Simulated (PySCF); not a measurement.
All values below come from PySCF 2.14.0 with PBE-D3(BJ)/def2-TZVP // B3LYP-D3(BJ)/def2-TZVP. All species are isolated molecules in the gas phase. One relaxed conformer stands for a flexible species; it need not be the lowest. Excitations are Tamm–Dancoff values on a coarser integration grid. The basis has no diffuse functions, so Rydberg states are missing or too high.

Reference species (SMILES): `OC1=COC1` (H–O–C–C torsion 0°) (neutral, multiplicity 1).

```json
{
 "S1–T1 gap (TDA)": "0.51 eV",
 "T1 excitation (TDA)": "3.88 eV",
 "S1 oscillator strength": "0.001",
 "HOMO": "-4.57 eV"
}
```

After one change: the S1–T1 gap (TDA) falls by 0.06 eV; the T1 excitation (TDA) increases by 0.34 eV; the S1 oscillator strength stays essentially unchanged; the HOMO falls by 0.21 eV.

**Question.** Which change was made? The new species is one of these.
A. `O=CCC=O` (O–C–C–C torsion -70°, C–C–C–O torsion -126°)
B. `O/C=C1\CO1` (H–O–C–C torsion 180°)
C. `O=C=CCO`
D. `O=C/C=C\O` (O–C–C–C torsion 0°, C–C–O–H torsion 0°)

**Answer.** B, `O/C=C1\CO1` (H–O–C–C torsion 180°)
